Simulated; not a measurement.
C$_{2}$H$_{8}$OSi, SMILES `OCC[SiH3]`, relaxed with RKS PBE-D4/def2-SVP from a rough embedded geometry. The force threshold is 0.03 eV/Å; the program also tests the step.

Total charge 0; spin multiplicity 1.

Start:

```xyz
12

O    -1.698   -0.306    1.500
C    -1.087    0.094    0.328
C     0.348   -0.340    0.449
Si    1.472    0.168   -1.067
H    -2.691   -0.048    1.403
H    -1.199    1.193    0.221
H    -1.556   -0.364   -0.545
H     0.432   -1.375    0.575
H     0.800    0.168    1.373
H     1.431    1.614   -1.208
H     2.832   -0.312   -0.783
H     0.915   -0.491   -2.248
```

Task: How much energy does the relaxation release, and in how many steps? (An estimate is asked.)

Result: the program gave: 34.19 kJ/mol, in 4 steps.

Task: Which bonds change most? (An estimate is asked.)

Result: Computed: C3–H8 from 1.045 to 1.112 Å; C3–Si4 from 1.955 to 1.897 Å; O1–H5 from 1.031 to 0.974 Å; Si4–H10 from 1.453 to 1.507 Å.

Task: Give the relaxed structure. (An estimate is asked.)

Result: The calculation gave: 
```xyz
12

O    -1.767   -0.314    1.528
C    -1.100    0.095    0.343
C     0.364   -0.311    0.455
Si    1.445    0.158   -1.031
H    -2.701   -0.050    1.442
H    -1.169    1.202    0.191
H    -1.549   -0.377   -0.568
H     0.428   -1.411    0.605
H     0.802    0.149    1.367
H     1.456    1.650   -1.237
H     2.859   -0.304   -0.801
H     0.932   -0.485   -2.294
```
